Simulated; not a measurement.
Neutral curium inside a hard spherical wall (all orbitals vanish at R), configuration held at [Rn] 5f7 6d1 7s2 and not refilled when levels cross. Calculated with a radial shooting solver on a logarithmic mesh with Libxc functionals: scalar-relativistic Kohn-Sham, LDA (Slater exchange, VWN5 correlation), spin-polarised, spherical densities, point nucleus; open shells are filled with parallel spins first (spin-orbit coupling, left out, can overturn this in heavy ions). Eigenvalues in eV for spin up, with the zero of energy where the potential of the charges vanishes at infinity; a dash marks a level that is unbound or too diffuse for the functional's potential to be trusted. A positive occupied level is held by the wall or, in an anion where self-interaction has pushed it up, behind a barrier. The pressure on the wall is -dE/dV.

| R (bohr) | E (hartree) | kinetic (hartree) | e(6p) | e(5f) | e(7s) | e(6d) | e(7p, empty) | e(7d, empty) | pressure (GPa) |
|---|---|---|---|---|---|---|---|---|---|
| free | -31210.6742 | 37484.331 | -27.088 | -8.201 | -4.967 | -2.602 | -1.276 | - | 0 |
| 12 | -31210.6740 | 37484.334 | -27.066 | -8.179 | -4.951 | -2.582 | -1.196 | 1.897 | 0.00358 |
| 8 | -31210.6610 | 37484.436 | -26.538 | -7.642 | -4.504 | -2.102 | -0.141 | 5.702 | 0.494 |
| 6 | -31210.5717 | 37484.927 | -24.948 | -5.990 | -2.668 | -0.489 | 3.318 | 13.492 | 6.91 |
| 5 | -31210.3763 | 37485.832 | -23.061 | -3.949 | 0.418 | 1.757 | 8.619 | 23.194 | 30.9 |
| 2 | -31180.8461 | 37596.077 | 59.147 | 68.249 | 211.22 | 117.35 | 269.95 | 341.85 | 39700 |
| 1.5 | -31104.6326 | 37847.643 | 225.28 | 167.36 | 567.77 | 323.18 | 668.89 | 773.50 | 314000 |

Timing: 7 timed runs behind this needed 0.45 to 0.54 s of wall time each (median 0.48 s), on one thread (processor not recorded).
